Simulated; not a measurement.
Several starts with the same atoms were relaxed. [Si(Me)2]+. Multiplicity 2 throughout.

Start A:

```xyz
9

Si    -0.0079     0.0074     1.2660
C      0.5929     1.3535     0.0215
H      0.9780     2.2195     0.5587
H     -0.1793     1.7063    -0.6642
H      1.4167     0.9698    -0.5792
C     -0.6106    -1.3489     0.0378
H      0.2022    -2.0346    -0.2059
H     -0.9759    -0.9278    -0.8998
H     -1.4158    -1.9451     0.4652
```
Charge +1, spin multiplicity 2.

Level of theory: PBE0/def2-TZVP, unrestricted.

```
                                                         start                                                                                                                   first stationary point  final structure  point group; torsions C2-Si1-C6-H7, C6-Si1-C2-H3 (°)  ΔE (kcal/mol)
-  -----------------------------------------------------------  ---------------------------------------------------------------------------------------------------------------------------------------  ---------------  ----------------------------------------------------  -------------
A  torsions set: C2-Si1-C6-H7 = 90 deg, C6-Si1-C2-H3 = 180 deg                                                                                                                                  minimum       same bonds                                          C2; 73, -166            0.0
B          reference geometry (rough parent molecule geometry)                                                                                                                                  minimum       same bonds                                           C2; 42, 166            0.0
C  torsions set: C2-Si1-C6-H7 = 60 deg, C6-Si1-C2-H3 = 120 deg  first-order saddle (Cs; mode on H; against the end: another conformation, C–Si–C–H torsions 1/57/58/120/123/180° against 42/43/74/166°)       same bonds                                           C2; 42, 166            0.0
D   torsions set: C2-Si1-C6-H7 = 60 deg, C6-Si1-C2-H3 = 90 deg                                                                                                                                  minimum       same bonds                                            C2; 74, 74            0.0
E  torsions set: C2-Si1-C6-H7 = 60 deg, C6-Si1-C2-H3 = 180 deg    first-order saddle (C2v; mode on H; against the end: another conformation, C–Si–C–H torsions 56/58/59/60/178/179° against 42/74/166°)       same bonds                                           C2; 42, 166            0.0
F  torsions set: C2-Si1-C6-H7 = -60 deg, C6-Si1-C2-H3 = 60 deg              first-order saddle (C2v; mode on H; against the end: another conformation, C–Si–C–H torsions 58/59/180° against 42/74/166°)       same bonds                                           C2; -74, 42            0.0
G                        flat 2D drawing taken as the geometry                                                                                                                                  minimum       same bonds                                           C2; 43, -75            0.0
```

A symmetric start tends to keep its symmetry and may stop on a saddle point; such points were followed down their imaginary modes. ΔE is the electronic energy of the final structure above the lowest one found. Bonds are judged by distance (1.2 times the sum of covalent radii, 1.32 for bridging hydrogen, 1.5 where pieces are held stiffly; atoms across a flat four-ring of two O, N, S or halogen bridges, and doubly bridged s-block atoms, are not joined). A few starts can't show that the lowest structure is among them.
G: The run left the plane of its flat start without a push: numerical noise or an electronic solution of lower symmetry broke it.
